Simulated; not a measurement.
Species: U. Configuration: [Hg] 5f3 6p5 6d1 7s2 7p1 (not the ground configuration). All-electron calculation, non-relativistic Kohn-Sham, LDA (Slater exchange, Perdew-Zunger correlation), spin-polarised, spherical densities, point nucleus; open shells are filled with parallel spins first (spin-orbit coupling, left out, can overturn this in heavy ions); relativity is left out, which matters for an element this heavy. Program: a radial shooting solver on a logarithmic mesh with Libxc functionals.

Local quantities along the radius. ELF = 1/(1 + alpha^2) is the electron localisation function; alpha = (tau - tau_W)/tau_unif compares the Pauli kinetic energy density with that of the uniform gas (summed over spins); -r V(r) is the screened charge that the Kohn-Sham potential of spin up presents (atomic units).

| r (bohr) | ELF | alpha | -r V(r) |
|---|---|---|---|
| 0.001729 | 0.999 | 0.03088 | 90.99 |
| 0.0024 | 0.999 | 0.03649 | 90.59 |
| 0.003332 | 0.998 | 0.04602 | 90.05 |
| 0.004625 | 0.996 | 0.06354 | 89.30 |
| 0.006421 | 0.990 | 0.09920 | 88.28 |
| 0.008913 | 0.968 | 0.1816 | 86.92 |
| 0.01237 | 0.865 | 0.3953 | 85.12 |
| 0.01718 | 0.546 | 0.9122 | 82.76 |
| 0.02384 | 0.334 | 1.412 | 79.73 |
| 0.0331 | 0.507 | 0.9869 | 75.91 |
| 0.04595 | 0.705 | 0.6463 | 71.17 |
| 0.06379 | 0.561 | 0.8845 | 65.45 |
| 0.08855 | 0.391 | 1.247 | 58.77 |
| 0.1229 | 0.640 | 0.7507 | 51.26 |
| 0.1706 | 0.530 | 0.9411 | 43.16 |
| 0.2369 | 0.378 | 1.284 | 34.81 |
| 0.3288 | 0.721 | 0.6225 | 26.78 |
| 0.4565 | 0.433 | 1.145 | 19.89 |
| 0.6337 | 0.435 | 1.141 | 14.25 |
| 0.8797 | 0.669 | 0.7026 | 9.709 |
| 1.221 | 0.321 | 1.453 | 6.389 |
| 1.695 | 0.559 | 0.8885 | 4.169 |
| 2.353 | 0.374 | 1.294 | 2.667 |
| 3.267 | 0.169 | 2.216 | 1.706 |
| 4.535 | 0.666 | 0.7088 | 1.174 |
| 6.295 | 0.642 | 0.7461 | 0.8021 |
| 8.739 | 0.161 | 2.281 | 0.4820 |
| 12.13 | 0.006 | 12.99 | 0.2203 |

On this mesh the ELF has minima near r = 0.024, 0.089, 0.20, 0.54, 1.2, 3.3 bohr, which separate the shells, and maxima near 0.046 (0.71), 0.14 (0.67), 0.33 (0.72), 0.74 (0.68), 2.0 (0.58), 5.3 (0.74).

Self-consistent cycle (total energy in hartree, residual of the potential): 1: -25657.08968, 5e+00; 2: -25657.50129, 3e+00; 3: -25657.65778, 5e-01; 4: -25657.66149, 5e-02; 5: -25657.66162, 3e-03; 6: -25657.66163, 9e-04; 7: -25657.66163, 1e-03; 8: -25657.66163, 3e-04; 9: -25657.66163, 1e-04; 10: -25657.66163, 4e-06; 11: -25657.66163, 9e-08; 12: -25657.66163, 5e-08; 13: -25657.66163, 2e-08; 14: -25657.66163, 2e-09.

The run behind this took 0.32 s on one thread of Intel Xeon Platinum 8488C. The host was shared with other jobs, which can slow a run.
